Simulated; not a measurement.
Species: the fermium ion Fm74+. Configuration: [Ar] 3d8 (the NIST ground configuration). All-electron calculation, Dirac Kohn-Sham, exchange-only PBE, spin-unpolarised, spherical densities, finite nucleus; open shells fill j = l - 1/2 first; Fermi nuclear charge, rms radius 5.89 fm (estimated from 0.836 A^(1/3) + 0.57 fm). Program: a radial shooting solver on a logarithmic mesh with Libxc functionals.

Radial electron density D(r) = 4 pi r^2 rho(r):

r (bohr)   D(r) (e/bohr)
0.0008982          31.78
0.001005           36.36
0.001133           41.87
0.001267           47.60
0.001429           54.40
0.001611           61.90
0.001802           69.52
0.002031           78.32
0.002272           87.06
0.002562           96.88
0.002865           106.3
0.00323            116.5
0.003613           125.9
0.004074           135.5
0.004593           144.1
0.005138           151.0
0.005793           156.8
0.006479           160.3
0.007306           161.8
0.008171           161.1
0.009213           158.2
0.01031            153.9
0.01162            148.4
0.0131             143.0
0.01465            139.2
0.01652            137.8
0.01848            139.8
0.02083            145.9
0.0233             154.9
0.02628            166.6
0.02939            177.3
0.03314            185.7
0.03736            188.1
0.04179            183.7
0.04712            172.4
0.0527             158.0
0.05942            143.1
0.06646            133.8
0.07494            131.7
0.08382            136.5
0.0945             144.7
0.1066             149.1
0.1192             144.3
0.1344             127.1
0.1503             101.9
0.1695             71.01
0.1895             44.61
0.2137             23.31
0.239              10.89
0.2695             4.009
0.3039             1.194
0.3399            0.3115
0.3832           0.05721
0.4286          0.009021
0.4833         0.0009072

D(r) has 3 maxima, at r = 0.00742, 0.0368, 0.107 bohr, and minima at 0.0164, 0.0726 bohr, inside which lie 2.15, 11.12 electrons.

Timing: the run behind this took 0.07 s of wall time on one thread (processor not recorded).
